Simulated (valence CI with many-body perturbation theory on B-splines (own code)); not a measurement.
The numbers below are computed, except where a source is named.
**Th49+: what the settings do**

Level of theory: valence CI with perturbative core correlation (CI+MBPT): five valence electrons over a frozen Dirac-Fock core [Kr], radial functions for each j: 6 s, 6 p, 5 d, 5 f, 1 g, with the one-electron correlation potential Σ1, the two-electron term Σ2, the three-electron term Σ3, Breit, model QED; selected CI, second order for the rest, scaled by the run's own slope (own B-spline code, finite nucleus).

The last digits are not significant, and no measured levels were compared; by estimate large intervals hold to a few tenths of a per cent, small ones and those within an open d or f shell to about a per cent. Only levels of the ground parity were solved; by the run's estimate the other parity begins above the list, which can be wrong where configurations are misplaced.

The reference run has the lowest level (4d3/2^4 4d5/2) J=5/2 and an ionisation energy of 2739.00 eV. Its largest variational space holds 9995 state functions.

Levels are named by their leading jj configuration (3d3/2^4 stands for four electrons in 3d with j = 3/2), which in mixed levels can hold well under half, so a name can repeat and another be missing. Letters in brackets count levels of one name in rising energy.

Changed runs:
A. logarithmic knot step 0.27 → 0.2
B. hole-hole ladder in Σ2 on → off
C. scale of Σ1 1 → 0.8
D. logarithmic knot step 0.27 → 0.8 (bad on purpose)

Excitation energies of the reference run in cm⁻¹, and shifts in cm⁻¹:

```
                      Level  Reference        A      B      C      D
(4d3/2^3 4d5/2^2) J=5/2 [a]     354941     +0.5  -2851   -257    +28
(4d3/2^3 4d5/2^2) J=7/2 [a]     402760     +0.7  -2630   -256    +34
(4d3/2^3 4d5/2^2) J=3/2 [a]     409672     +0.6   -315   -256    +35
   (4d3/2^3 4d5/2^2) J=11/2     412913     +0.6  -5101   -258    +42
    (4d3/2^3 4d5/2^2) J=9/2     432819     +0.8  -3300   -259    +29
(4d3/2^3 4d5/2^2) J=5/2 [b]     447914     +1.0   -674   -259    +36
    (4d3/2^3 4d5/2^2) J=1/2     464332     +0.9   +746   -264    +38
(4d3/2^3 4d5/2^2) J=7/2 [b]     464694     +0.9  -1375   -259    +40
(4d3/2^3 4d5/2^2) J=3/2 [b]     539000     +0.8  +5114   -263    +57
(4d3/2^2 4d5/2^3) J=5/2 [a]     752497     +0.9  -3413   -509    +39
(4d3/2^2 4d5/2^3) J=7/2 [a]     790254     +1.1  -4181   -513    +41
   (4d3/2^2 4d5/2^3) J=11/2     796355     +1.1  -6977   -515    +29
     Ionisation energy (eV)    2739.00  +0.0021  -0.38  -0.56  +0.39
```

Timing: 5 timed runs behind this took 47 to 70 s of wall time each (median 60 s), on one thread of Arm Neoverse V1. The hosts were shared with other jobs, which can slow a run.
